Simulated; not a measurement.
C₄H₁₀F₃NTi⁻, that is Ti(NEt2)F3 with one electron more. Total charge -1; doublet. Geometry r2SCAN-D4/def2-SVP, that of the neutral singlet; atoms count from 1.

```tsv
atom	x (Å)	y (Å)	z (Å)
Ti1	-1.403	-1.695	0.388
N2	-0.161	-0.363	0.092
C3	1.223	-0.304	0.540
C4	2.234	-0.494	-0.588
C5	-0.705	0.779	-0.639
C6	-1.048	1.964	0.258
H7	1.366	-1.091	1.300
H8	1.405	0.660	1.055
H9	2.091	-1.471	-1.076
H10	2.142	0.288	-1.358
H11	3.261	-0.452	-0.192
H12	-0.001	1.076	-1.440
H13	-1.617	0.443	-1.171
H14	-1.795	1.664	1.009
H15	-0.159	2.345	0.784
H16	-1.466	2.791	-0.338
F17	-1.981	-2.270	-1.175
F18	-2.772	-0.936	1.204
F19	-0.613	-2.932	1.346
```

The highest occupied level of the charge -1 doublet lies above zero (up to 2.22 eV). Energy differences put its binding near zero (0.04 eV; vertical, to the charge 0 singlet, at PBE0-D4/def2-SVP), which leaves it undecided.

Q: Estimate the Mulliken populations from the PBE0/def2-SVP orbitals of the program.

A: 
```json
{"atom": "Ti1", "charge (e)": "1.02", "spin (α − β)": "0.97", "d electrons": "2.27"}
{"atom": "N2", "charge (e)": "-0.61", "spin (α − β)": "-0.02", "d electrons": "–"}
{"atom": "C3", "charge (e)": "0.12", "spin (α − β)": "0.01", "d electrons": "–"}
{"atom": "C4", "charge (e)": "-0.07", "spin (α − β)": "0.00", "d electrons": "–"}
{"atom": "C5", "charge (e)": "0.11", "spin (α − β)": "0.01", "d electrons": "–"}
{"atom": "C6", "charge (e)": "-0.07", "spin (α − β)": "0.00", "d electrons": "–"}
{"atom": "H7", "charge (e)": "0.02", "spin (α − β)": "0.00", "d electrons": "–"}
{"atom": "H8", "charge (e)": "-0.03", "spin (α − β)": "0.00", "d electrons": "–"}
{"atom": "H9", "charge (e)": "0.03", "spin (α − β)": "0.00", "d electrons": "–"}
{"atom": "H10", "charge (e)": "0.01", "spin (α − β)": "0.00", "d electrons": "–"}
{"atom": "H11", "charge (e)": "-0.01", "spin (α − β)": "0.00", "d electrons": "–"}
{"atom": "H12", "charge (e)": "-0.03", "spin (α − β)": "0.01", "d electrons": "–"}
{"atom": "H13", "charge (e)": "0.02", "spin (α − β)": "0.00", "d electrons": "–"}
{"atom": "H14", "charge (e)": "0.05", "spin (α − β)": "0.00", "d electrons": "–"}
{"atom": "H15", "charge (e)": "0.01", "spin (α − β)": "0.00", "d electrons": "–"}
{"atom": "H16", "charge (e)": "-0.01", "spin (α − β)": "0.00", "d electrons": "–"}
{"atom": "F17", "charge (e)": "-0.51", "spin (α − β)": "0.00", "d electrons": "–"}
{"atom": "F18", "charge (e)": "-0.51", "spin (α − β)": "0.00", "d electrons": "–"}
{"atom": "F19", "charge (e)": "-0.52", "spin (α − β)": "0.02", "d electrons": "–"}
```
Mulliken values and Mayer orders depend strongly on the basis.

Q: Where does the spin sit?

A: Summed by element: Ti 0.97, N -0.02, C 0.02, H 0.01, F 0.03, of 1 unpaired in all. Largest on single atoms: Ti1 0.97, F19 0.02, N2 -0.02.

Q: And the Mayer bond orders between bonded heavy atoms (over 0.3)?

A: Ti1–N2 0.91 (1.85 Å); Ti1–F17 0.84 (1.76 Å); Ti1–F18 0.83 (1.76 Å); Ti1–F19 0.83 (1.75 Å); N2–C3 1.03 (1.46 Å); N2–C5 0.99 (1.46 Å); C3–C4 1.07 (1.53 Å); C5–C6 1.07 (1.53 Å).
